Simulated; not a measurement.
The input (input.yaml):

```yaml
crystal:
  periodic: [false, false, false]
  atoms:
    - { symbol: B, position_ang: [0.009703, 0.232602, 0.120161] }
    - { symbol: O, position_ang: [0.010572, -0.097126, 1.612048] }
    - { symbol: H, position_ang: [-0.866069, -0.39056, 1.905024] }
    - { symbol: F, position_ang: [1.128573, -0.145437, -0.504084] }
    - { symbol: F, position_ang: [-1.174025, -0.031301, -0.465586] }
    - { symbol: H, position_ang: [0.087415, 1.600295, 0.369072] }
    - { symbol: H, position_ang: [0.015532, 1.112327, 1.288964] }
basis:
  gaussian: { orbitals: def2-mTZVP }
hamiltonian:
  xc: cam_b3lyp
  dispersion: d4
md:
  timestep: 0.5
  n_steps: 200
  ensemble: nve
  temperature: 100.0
  initial_velocities: maxwell_boltzmann
  seed: 9459
```

Launched with:

```bash
$ dft run input.yaml --threads 2 --pin off --max-ram 3072MiB --backend cpu --events-out ev --progress --plain --runs-dir out
```

Hardware: 2 threads of Intel(R) Xeon(R) Platinum 8259CL CPU @ 2.50GHz (Skylake/Cascade Lake) (shared host).

Problem. Roughly how long does this run take, and how much memory?

Solution. 6.8 min, with a peak of 0.22 GiB, for 201 ionic steps.
